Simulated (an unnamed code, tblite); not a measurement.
Cost and result up the ladder for RuCp(CO)2Et (C9H10O2Ru) (22 atoms). Charge 0, multiplicity 1. Geometry: PBE-D4/def2-SVP.

Cartesian coordinates in Å:
```
Ru -0.430 0.123 -0.589
C -0.455 -0.903 1.476
C -0.120 -1.882 0.489
C -1.251 -2.013 -0.403
C -2.262 -1.106 0.032
C -1.768 -0.406 1.197
H 0.195 -0.569 2.293
H 0.812 -2.456 0.438
H -1.320 -2.697 -1.258
H -3.247 -0.967 -0.430
H -2.314 0.342 1.783
C -1.293 1.575 -1.341
O -1.877 2.468 -1.813
C 0.648 -0.037 -2.083
O 1.318 -0.169 -3.030
C 1.019 1.489 0.237
C 2.384 0.867 0.507
H 0.551 1.855 1.175
H 1.129 2.370 -0.425
H 3.062 1.594 1.010
H 2.327 -0.027 1.162
H 2.890 0.550 -0.428
```

The unnamed code on 2 threads of AMD EPYC 7R13 on a shared host and a share (18 GiB) of an NVIDIA H100 80GB HBM3; xTB runs through tblite on one thread. Times are rough, summed over both states, and most runs start from the orbitals of an earlier one. RPA@PBE/def2-TZVP serves as the yardstick here, not as an exact answer. Differences are given only for rows in sets of like size (and for xTB, whose basis is part of the method), since another set adds its own error. The other state is a triplet at its own geometry.

In the def2 sets Ru takes a core potential; there is no spin–orbit coupling. The xTB rows come from tblite. B3LYP takes the VWN-RPA correlation. HSE06 is defined as in plane-wave codes, on full-range PBE exchange. Correlated methods freeze 11 core orbitals; core or outer-core shells of Ru are correlated, in sets that lack core-valence functions. The rows differ in basis, and correlated rows in double-zeta sets carry the largest basis error. Single mean-field runs in def2-TZVP are fitted with def2-universal-jkfit.

Second-order perturbation terms are unreliable where d shells bring near-degenerate states, and here MP2/def2-TZVP lies more than 0.4 eV from the median of the functionals without such a term.

Correlated methods converge slowly with the basis, most of all in double-zeta sets (MP2 moves by 0.12 eV from def2-SVP to def2-TZVP here).

xTB has no spin-polarisation term.

```json
{"level": "GFN1-xTB", "functions": "73", "triplet − singlet (eV)": "2.18", "difference from RPA@PBE/def2-TZVP (eV)": "-0.34", "remarks": "–"}
{"level": "r2SCAN-D4/def2-TZVP (with forces)", "functions": "441", "triplet − singlet (eV)": "2.33", "difference from RPA@PBE/def2-TZVP (eV)": "-0.19", "remarks": "–"}
{"level": "MP2/def2-TZVP", "functions": "441", "triplet − singlet (eV)": "3.36", "difference from RPA@PBE/def2-TZVP (eV)": "0.84", "remarks": "test for broken spin undecided (singlet)"}
{"level": "CCSD(T)/def2-SVP", "functions": "235", "triplet − singlet (eV)": "2.57", "difference from RPA@PBE/def2-TZVP (eV)": "–", "remarks": "test for broken spin undecided (singlet)"}
{"level": "GFN2-xTB", "functions": "63", "triplet − singlet (eV)": "2.28", "difference from RPA@PBE/def2-TZVP (eV)": "-0.25", "remarks": "–"}
{"level": "B3LYP-D4/def2-TZVP", "functions": "441", "triplet − singlet (eV)": "2.30", "difference from RPA@PBE/def2-TZVP (eV)": "-0.22", "remarks": "–"}
{"level": "HSE06-D4/def2-TZVP (with forces)", "functions": "441", "triplet − singlet (eV)": "2.43", "difference from RPA@PBE/def2-TZVP (eV)": "-0.09", "remarks": "–"}
{"level": "PBE-D4/def2-TZVP", "functions": "441", "triplet − singlet (eV)": "2.37", "difference from RPA@PBE/def2-TZVP (eV)": "-0.15", "remarks": "–"}
{"level": "PBE0-D4/def2-TZVP", "functions": "441", "triplet − singlet (eV)": "2.43", "difference from RPA@PBE/def2-TZVP (eV)": "-0.09", "remarks": "–"}
{"level": "HF/def2-TZVP", "functions": "441", "triplet − singlet (eV)": "1.88", "difference from RPA@PBE/def2-TZVP (eV)": "-0.65", "remarks": "–"}
{"level": "RPA@PBE/def2-TZVP", "functions": "441", "triplet − singlet (eV)": "2.52", "difference from RPA@PBE/def2-TZVP (eV)": "0.00", "remarks": "–"}
```

Problem. Estimate how long each takes.

Solution. MP2/def2-TZVP 20 s; RPA@PBE/def2-TZVP 21 s; HF/def2-TZVP 22 s; B3LYP-D4/def2-TZVP 23 s; PBE0-D4/def2-TZVP 25 s; PBE-D4/def2-TZVP 27 s; HSE06-D4/def2-TZVP (with forces) 30 s; r2SCAN-D4/def2-TZVP (with forces) 41 s; CCSD(T)/def2-SVP 76 s. On shared hardware such times vary by a factor of up to 3.
